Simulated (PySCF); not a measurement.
Zero-point energy (kcal/mol) of eight boron compounds: PBE-D3(BJ) beside PBE0-D3(BJ), computed with PySCF for isolated molecules in the bases named; differences from unrounded values. The eight are the first of their class met in an unordered collection, after screening for sound electronic states; none was chosen by its value. Each level has its own optimised geometry.

| molecule | basis | PBE0-D3(BJ) | PBE-D3(BJ) | difference |
|---|---|---|---|---|
| boron monoxide dimer (B₂O₂), SMILES B(=O)B=O | def2-TZVP | 8.83 | 8.48 | -0.35 |
| C2H7BO3, SMILES C[C@H](O)B(O)O | def2-SVP | 66.28 | 63.82 | -2.47 |
| C₄H₈BN, SMILES CB1C=N[C@H]1C | def2-SVP | 72.74 | 70.25 | -2.49 |
| C2H9BN2O, SMILES CCNB(N)O | def2-SVP | 81.19 | 78.45 | -2.74 |
| B(F)(NCO)2 (C₂BFN₂O₂), SMILES C(=NB(F)N=C=O)=O | def2-SVP | 22.27 | 21.33 | -0.94 |
| B(Me)(NCO)2 (C₃H₃BN₂O₂), SMILES CB(N=C=O)N=C=O | def2-SVP | 43.31 | 41.72 | -1.59 |
| B(Br)(Me)(vinyl) (C3H6BBr), SMILES C=CB(C)Br | def2-SVP | 52.79 | 51.12 | -1.67 |
| C2H6BFO2, SMILES C(F)B(O)OC | def2-SVP | 58.33 | 56.20 | -2.13 |

PBE-D3(BJ) lies below PBE0-D3(BJ) in 8 and above it in 0 of the eight; the mean signed difference is -1.80 and the largest -2.74 kcal/mol.
